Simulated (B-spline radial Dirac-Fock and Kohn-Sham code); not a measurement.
# X-ray scattering factor of Cf⁵⁺

System: the Cf⁵⁺ ion, configuration [Rn] 5f7.

Model: configuration-average Dirac-Fock orbitals. Program: a radial B-spline solver. f₀ is the Fourier transform of the spherical electron density, S the Waller-Hartree incoherent function, and s = sin θ/λ.

```csv
s (Å⁻¹),f₀,S
0,93.000,0.000
0.05,92.233,0.779
0.1,90.041,2.848
0.15,86.717,5.608
0.2,82.658,8.527
0.25,78.260,11.349
0.3,73.851,14.039
0.35,69.651,16.613
0.4,65.774,19.064
0.45,62.253,21.365
0.5,59.072,23.513
0.6,53.562,27.441
0.7,48.922,31.060
0.8,44.924,34.451
0.9,41.440,37.614
1,38.378,40.558
1.1,35.662,43.286
1.2,33.223,45.784
1.4,28.959,50.060
1.6,25.314,53.525
1.8,22.216,56.475
2,19.666,59.127
2.5,15.451,64.973
3,13.163,69.841
3.5,11.483,73.650
4,9.911,76.529
5,7.256,80.545
6,5.673,83.310
```

f₀ starts at the number of electrons, 93, and has fallen to half at s ≈ 0.76 Å⁻¹. The sum of ⟨r²⟩ over the electrons is 42.14 bohr².

Values without a named source are computed, but for edge energies of neutral atoms, which are taken from tables.
